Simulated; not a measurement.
The numbers below are computed, except where a source is named.
Se4+, configuration [Ar] 3d10 4s1 4p1 (not the ground configuration).

Level of theory: Dirac Kohn-Sham, XLYP, spin-unpolarised, spherical densities, finite nucleus; open shells fill j = l - 1/2 first; Fermi nuclear charge, rms radius 4.14 fm (a radial shooting solver on a logarithmic mesh with Libxc functionals).

Energy parts (eV):
total: -66029.536
kinetic: 67618.538
electron-nucleus: -157828.083
Hartree: 26553.200
exchange-correlation: -2373.190

Orbitals (lengths in bohr, moments of r in powers of bohr; r(max) is where P^2 peaks):
orbital  occ.  eigenvalue (eV)   r(max)      <r>
1s1/2       2        -12559.79  0.02879  0.04407
2s1/2       2        -1660.264   0.1645   0.1957
2p1/2       2        -1495.256   0.1295   0.1684
2p3/2       4        -1453.437   0.1327   0.1722
3s1/2       2        -265.9513   0.5021   0.5733
3p1/2       2        -209.4828   0.4942   0.5813
3p3/2       4        -203.5796   0.5028   0.5917
3d3/2       4        -106.0790   0.4499   0.6206
3d5/2       6        -105.1712   0.4526   0.6247
4s1/2       1         -62.6341    1.414    1.584
4p1/2       1         -49.3725    1.564    1.774
4p3/2       0         -48.6864    1.587    1.798

The highest occupied level is 4p1/2 at -49.373 eV. The density falls to 0.001 e/bohr^3 at r = 3.07 bohr. Summed over all electrons, <r^2> = 14.73 bohr^2, which gives a Langevin (diamagnetic) susceptibility term of -11.7 x 10^-6 cm^3/mol.

Timing: the calculation behind this took 0.14 s of wall time on one thread of Arm Neoverse N1. The host was shared with other jobs.
